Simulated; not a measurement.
Ce, configuration [Xe] 4f1 5d1 6s2. Method: scalar-relativistic Kohn-Sham, PBE, spin-polarised, spherical densities, finite nucleus; open shells are filled with parallel spins first (spin-orbit coupling, left out, can overturn this in heavy ions); Fermi nuclear charge, rms radius 4.8771 fm; computed with a radial shooting solver on a logarithmic mesh with Libxc functionals.

Unscreened Slater integrals over Kohn-Sham orbitals (eV). They are taken over the spin-up orbitals.

F0(5d,5d): 8.5372
F2(5d,5d): 4.2798
F4(5d,5d): 2.7754
F0(5d,6s): 6.5515
G2(5d,6s): 2.0399
F0(5d,4f): 11.054
F2(5d,4f): 2.9487
F4(5d,4f): 1.4990
G1(5d,4f): 1.7152
G3(5d,4f): 1.2782
G5(5d,4f): 0.94887
F0(5d,5p): 10.302
F2(5d,5p): 4.6699
G1(5d,5p): 5.2612
G3(5d,5p): 3.2284
F0(6s,6s): 5.7112
F0(6s,4f): 7.4014
G3(6s,4f): 0.31147
F0(6s,5p): 7.1316
G1(6s,5p): 0.50803
F0(4f,4f): 23.150
F2(4f,4f): 10.690
F4(4f,4f): 6.6461
F6(4f,4f): 4.7644
F0(4f,5p): 16.228
F2(4f,5p): 6.1198
G2(4f,5p): 3.6457
G4(4f,5p): 2.7333
F0(5p,5p): 13.929
F2(5p,5p): 7.5069

Derived for the open shells (J is the average intra-shell exchange parameter used in DFT+U). 4f: F4/F2 = 0.622, F6/F2 = 0.446, J = (286 F2 + 195 F4 + 250 F6)/6435 = 0.8616 eV. 5d: Racah B = F2/49 - 5 F4/441 = 0.05588 eV, C = 35 F4/441 = 0.2203 eV, C/B = 3.94, F4/F2 = 0.648, J = (F2 + F4)/14 = 0.5039 eV.

The run behind this took 0.29 s on one thread (processor not recorded).
